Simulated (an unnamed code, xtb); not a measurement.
One start relaxed at several levels (xtb for GFN2-xTB, else the unnamed code in def2-TZVP with def2 ECPs; the unnamed code runs restricted): O4W, start arrangement: trapezoid, atoms in the order O-W-O-O-O.

```xyz
5

O      0.6516    -1.3527     0.9931
W     -0.7979    -0.4725     0.8065
O      0.5619    -0.1019    -0.1550
O     -0.8876     0.7783    -0.3416
O      0.4721     1.1489    -1.3031
```
Charge 0, spin multiplicity 1.

The start has about Cs symmetry, which a relaxation tends to keep; saddle points are then followed down their imaginary modes, and whether a run stops on one can hang on numerical noise. Bonds are judged by distance (1.2 times the sum of covalent radii, 1.32 for bridging hydrogen, 1.5 where pieces are held stiffly; atoms across a flat four-ring of two O, N, S or halogen bridges, and doubly bridged s-block atoms, are not joined).

| level | first stationary point | lowering from it (kcal/mol) | final structure | point group | O–O bonds (Å) | O–W bonds (Å) | lowest mode (cm⁻¹) | rough cost (core-s, shared machine) |
|---|---|---|---|---|---|---|---|---|
| GFN2-xTB | first-order saddle, 39i cm⁻¹ | 8.9 | three-dimensional, 6 bonds (1 O with 1 neighbour, 2 O with 2 neighbours, 1 O with 3 neighbours, 1 W with 4 neighbours) | Cs | 1.363 | 1.663 to 1.922 | 86 | - |
| PBE0-D3(BJ) | minimum | 0.0 | planar, 6 bonds (1 O with 1 neighbour, 2 O with 2 neighbours, 1 O with 3 neighbours, 1 W with 4 neighbours) | Cs | 1.391 to 1.400 | 1.689 to 2.517 | 159 | 100 |

Spin–orbit coupling is left out, which matters for heavy atoms. The multiplicity was held at 1; other spin states were not compared, and one may lie lower.
GFN2-xTB: Another start of this set ends 64.4 kcal/mol lower at this level (three-dimensional, 5 bonds (2 O with 1 neighbour, 2 O with 2 neighbours, 1 W with 4 neighbours); C2v).
PBE0-D3(BJ): Another start of this set ends 118.1 kcal/mol lower at this level (three-dimensional, 5 bonds (2 O with 1 neighbour, 2 O with 2 neighbours, 1 W with 4 neighbours); C2v).
